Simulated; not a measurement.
Stretching the O3–H4 bond in FHOSi (SMILES O[Si]F) (multiplicity 1 held, fragments rigid). Energies count from the point at 0.966 Å.
Geometry at that point (charge 0, multiplicity 1):
```xyz
4

Si     0.009     0.006     0.610
F     -0.735     1.026    -0.417
O      0.731    -1.046    -0.426
H      0.639    -0.946    -1.382
```

Restricted levels (R-, RO-) in cc, def2 and unpolarised 6-31G sets keep to the state of the molecule at rest. Active spaces are followed from a long bond inwards. Curves can end on different states.

Frozen-core correlation.

The values were computed with an electronic-structure code. Values without a source in brackets are computed.

R-PBE/cc-pV(T+d)Z gives 549.8 kJ/mol for the energy at R = 3.090 Å.

**Question.** Predict the shift from PBE, with its sign, for: R-r2SCAN/cc-pV(T+d)Z, R-B3LYP/cc-pV(T+d)Z, R-wB97X-V/cc-pV(T+d)Z, R-MP2/cc-pV(T+d)Z, R-CCSD(T)/cc-pV(T+d)Z, SC-NEVPT2 on CASSCF(4,3)/cc-pV(T+d)Z, FIC-MRCISD+Q on CASSCF(4,3)/cc-pV(T+d)Z.

**Answer.** R-r2SCAN/cc-pV(T+d)Z 43.3; R-B3LYP/cc-pV(T+d)Z 68.5; R-wB97X-V/cc-pV(T+d)Z 186.1; R-MP2/cc-pV(T+d)Z 18.8; R-CCSD(T)/cc-pV(T+d)Z -94.9; SC-NEVPT2 on CASSCF(4,3)/cc-pV(T+d)Z -12.7; FIC-MRCISD+Q on CASSCF(4,3)/cc-pV(T+d)Z -36.2 kJ/mol. 4 of 7 lie above PBE; the widest gap is to R-wB97X-V/cc-pV(T+d)Z. R-CCSD(T) falls well below both multireference levels here: restricted coupled cluster breaks down on a bond stretched this far, so its value reflects a failure of the method and is not the bond's true energy.

Doubts at one or more of the structures used: a restricted determinant that unrestricted orbitals would lower (R-PBE/cc-pV(T+d)Z, R-r2SCAN/cc-pV(T+d)Z, R-B3LYP/cc-pV(T+d)Z, R-wB97X-V/cc-pV(T+d)Z, R-MP2/cc-pV(T+d)Z, R-CCSD(T)/cc-pV(T+d)Z); other coupled-cluster roots lie near (R-CCSD(T)/cc-pV(T+d)Z); active orbitals that take no part (SC-NEVPT2 on CASSCF(4,3)/cc-pV(T+d)Z, FIC-MRCISD+Q on CASSCF(4,3)/cc-pV(T+d)Z).
